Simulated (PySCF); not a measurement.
PySCF input (M06-2X/def2-TZVPD):

```python
from pyscf import gto, scf, dft

mol = gto.M(
    atom='''
    Te   -0.01161377   -0.05806005    0.29664959
    F     0.40269439    1.65596319   -0.79263972
    N    -0.25377935   -1.49297415   -1.00422763
    H    -1.24387820   -1.43372680   -1.26242809
    ''',
    basis='def2-tzvpd',
    ecp='def2-tzvp',
    charge=-1,
    spin=0,
    verbose=4,
)

mf = dft.RKS(mol, xc='m062x').density_fit(auxbasis='def2-universal-jkfit')
mf.grids.level = 4
mf.conv_tol = 1e-9
mf.max_cycle = 100
mf.max_memory = 1500
mf.kernel()
if not mf.converged:
    mf = mf.newton()
    mf.kernel(mf.make_rdm1())
mf.analyze()
```

Output:

```
ECP def2-tzvp not found for  H
ECP def2-tzvp not found for  F
ECP def2-tzvp not found for  N
PySCF version 2.14.0

[INPUT] verbose = 4
[INPUT] num. atoms = 4
[INPUT] num. electrons = 42
[INPUT] charge = -1
[INPUT] spin (= nelec alpha-beta = 2S) = 0
[INPUT] symmetry False subgroup None
[INPUT] Mole.unit = angstrom
[INPUT] Symbol           X                Y                Z      unit          X                Y                Z       unit  Magmom
[INPUT]  1 Te    -0.011613770000  -0.058060050000   0.296649590000 AA   -0.021946844574  -0.109717593279   0.560586480065 Bohr   0.0
[INPUT]  2 F      0.402694390000   1.655963190000  -0.792639720000 AA    0.760982108999   3.129316901461  -1.497871986252 Bohr   0.0
[INPUT]  3 N     -0.253779350000  -1.492974150000  -1.004227630000 AA   -0.479573467570  -2.821312254555  -1.897715187421 Bohr   0.0
[INPUT]  4 H     -1.243878200000  -1.433726800000  -1.262428090000 AA   -2.350589130317  -2.709350989449  -2.385643342058 Bohr   0.0

nuclear repulsion = 121.251931261063
number of shells = 51
number of NR pGTOs = 219
number of NR cGTOs = 145
basis = def2-tzvpd
ecp = def2-tzvp

******** <class 'pyscf.df.df_jk.DFRKS'> ********
method = DFRKS
initial guess = minao
damping factor = 0
level_shift factor = 0
DIIS = <class 'pyscf.scf.diis.CDIIS'>
diis_start_cycle = 1
diis_space = 8
diis_damp = 0
SCF conv_tol = 1e-09
SCF conv_tol_grad = None
SCF max_cycles = 100
direct_scf = False
XC library pyscf.dft.libxc version 7.1.2
    S. Lehtola, C. Steigemann, M. J. T. Oliveira, and M. A. L. Marques,  SoftwareX 7, 1–5 (2018)
XC functionals = m062x
    Y. Zhao and D. G. Truhlar,  Theor. Chem. Acc. 120, 215 (2008)
    Y. Zhao and D. G. Truhlar,  Theor. Chem. Acc. 120, 215 (2008)
radial grids:
    Treutler-Ahlrichs [JCP 102, 346 (1995); DOI:10.1063/1.469408] (M4) radial grids

becke partition: Becke, JCP 88, 2547 (1988); DOI:10.1063/1.454033
pruning grids: <function nwchem_prune>
grids dens level: 4
symmetrized grids: False
atomic radii adjust function: <function treutler_atomic_radii_adjust>
small_rho_cutoff = 0
Set gradient conv threshold to 3.16228e-05
Initial guess from minao.
tot grids = 104008
******** <class 'pyscf.df.df.DF'> ********
auxbasis = def2-universal-jkfit
init E= -381.082433890975
  HOMO = -0.718036308942821  LUMO = -0.605203022418703  gap/eV = 3.07035
cycle= 1 E= -420.808176044424  delta_E= -39.7  |g|= 3.39  |ddm|= 28.3
[...]
cycle= 15 E= -423.164832752555  delta_E= -4.41e-10  |g|= 1.09e-05  |ddm|= 7.88e-05
  HOMO = -0.0574140605146667  LUMO = 0.12031146289548  gap/eV = 4.83616
Extra cycle  E= -423.164832752639  delta_E= -8.42e-11  |g|= 7.42e-06  |ddm|= 2.91e-05
converged SCF energy = -423.164832752639
**** SCF Summaries ****
Total Energy =                        -423.164832752639086
Nuclear Repulsion Energy =             121.251931261062850
One-electron Energy =                 -932.346179609250385
Two-electron Energy =                  387.929415595548448
Two-electron Coulomb Energy =          426.495876506425475
DFT Exchange-Correlation Energy =      -38.566460910877041
HOMO-LUMO gap [eV] =                     4.836157823120049
**** MO energy ****
MO #1   energy= -24.9847649536239  occ= 2
MO #2   energy= -14.53397817279    occ= 2
MO #3   energy= -6.34321584857143  occ= 2
MO #4   energy= -4.45290438578786  occ= 2
MO #5   energy= -4.44274108221514  occ= 2
MO #6   energy= -4.43557755679336  occ= 2
MO #7   energy= -1.57392650261302  occ= 2
MO #8   energy= -1.57005515022787  occ= 2
MO #9   energy= -1.56318891452914  occ= 2
MO #10  energy= -1.55577434609247  occ= 2
MO #11  energy= -1.55460167772054  occ= 2
MO #12  energy= -1.0463920657714   occ= 2
MO #13  energy= -0.698013804950349 occ= 2
MO #14  energy= -0.464586817524193 occ= 2
MO #15  energy= -0.29694274363657  occ= 2
MO #16  energy= -0.275483628223961 occ= 2
MO #17  energy= -0.27366176087948  occ= 2
MO #18  energy= -0.236499352953047 occ= 2
MO #19  energy= -0.151407713892954 occ= 2
MO #20  energy= -0.106825005401024 occ= 2
MO #21  energy= -0.0574140605146667 occ= 2
MO #22  energy= 0.12031146289548   occ= 0
MO #23  energy= 0.124696312456358  occ= 0
MO #24  energy= 0.134193471618463  occ= 0
MO #25  energy= 0.163358723279195  occ= 0
MO #26  energy= 0.175422287383709  occ= 0
MO #27  energy= 0.215349838803029  occ= 0
MO #28  energy= 0.226557957153749  occ= 0
MO #29  energy= 0.254268872155528  occ= 0
MO #30  energy= 0.266590210853133  occ= 0
MO #31  energy= 0.2804408619754    occ= 0
MO #32  energy= 0.290859414110294  occ= 0
MO #33  energy= 0.307448195034883  occ= 0
MO #34  energy= 0.311588254343822  occ= 0
MO #35  energy= 0.321603858170708  occ= 0
MO #36  energy= 0.333467736410921  occ= 0
MO #37  energy= 0.352781503540986  occ= 0
MO #38  energy= 0.372266555197263  occ= 0
MO #39  energy= 0.377635266356596  occ= 0
MO #40  energy= 0.40365730425826   occ= 0
MO #41  energy= 0.430205997768337  occ= 0
MO #42  energy= 0.435949927443145  occ= 0
MO #43  energy= 0.483177949645347  occ= 0
MO #44  energy= 0.486621955821589  occ= 0
MO #45  energy= 0.523060214158523  occ= 0
MO #46  energy= 0.533051057455128  occ= 0
MO #47  energy= 0.546207530069758  occ= 0
MO #48  energy= 0.575450576241394  occ= 0
MO #49  energy= 0.603310926794961  occ= 0
MO #50  energy= 0.622932043971689  occ= 0
MO #51  energy= 0.638990897995156  occ= 0
MO #52  energy= 0.679449684795543  occ= 0
MO #53  energy= 0.698735313500998  occ= 0
MO #54  energy= 0.730805016987614  occ= 0
MO #55  energy= 0.732816243311309  occ= 0
MO #56  energy= 0.750612952343614  occ= 0
MO #57  energy= 0.77663535677048   occ= 0
MO #58  energy= 0.828473842944325  occ= 0
MO #59  energy= 0.843096637190141  occ= 0
MO #60  energy= 0.857260223818196  occ= 0
MO #61  energy= 0.873752285942679  occ= 0
MO #62  energy= 0.890102952297905  occ= 0
MO #63  energy= 0.903928321407181  occ= 0
MO #64  energy= 0.959403691508925  occ= 0
MO #65  energy= 0.971274668040859  occ= 0
MO #66  energy= 1.01388335550145   occ= 0
MO #67  energy= 1.04835523710357   occ= 0
MO #68  energy= 1.1061442619759    occ= 0
MO #69  energy= 1.1183990528921    occ= 0
MO #70  energy= 1.13931368437518   occ= 0
MO #71  energy= 1.16974648535468   occ= 0
MO #72  energy= 1.2364815968282    occ= 0
MO #73  energy= 1.27429494559754   occ= 0
MO #74  energy= 1.29314286085227   occ= 0
MO #75  energy= 1.32566179958477   occ= 0
MO #76  energy= 1.36190007400292   occ= 0
MO #77  energy= 1.38270884707778   occ= 0
MO #78  energy= 1.52727305640896   occ= 0
MO #79  energy= 1.54120276293544   occ= 0
MO #80  energy= 1.57803485792275   occ= 0
MO #81  energy= 1.60694543049107   occ= 0
MO #82  energy= 1.64127961078405   occ= 0
MO #83  energy= 1.67269529340425   occ= 0
MO #84  energy= 1.70184774113831   occ= 0
MO #85  energy= 1.71875201263732   occ= 0
MO #86  energy= 1.76719305112399   occ= 0
MO #87  energy= 1.79628257894866   occ= 0
MO #88  energy= 1.85396077398699   occ= 0
MO #89  energy= 2.03084936770889   occ= 0
MO #90  energy= 2.17844377072235   occ= 0
MO #91  energy= 2.33123721823287   occ= 0
MO #92  energy= 2.42518042356191   occ= 0
MO #93  energy= 2.52847305783825   occ= 0
MO #94  energy= 2.5396494398005    occ= 0
MO #95  energy= 2.55445822985836   occ= 0
MO #96  energy= 2.56222843187105   occ= 0
MO #97  energy= 2.57321271056271   occ= 0
MO #98  energy= 2.61623828096304   occ= 0
MO #99  energy= 2.70996829557436   occ= 0
MO #100 energy= 2.95761384997046   occ= 0
MO #101 energy= 2.98127741245616   occ= 0
MO #102 energy= 3.13339774234246   occ= 0
MO #103 energy= 3.16508761068351   occ= 0
MO #104 energy= 3.21420701010081   occ= 0
MO #105 energy= 3.2217869623607    occ= 0
MO #106 energy= 3.25722079021409   occ= 0
MO #107 energy= 3.3648598669966    occ= 0
[...]
```
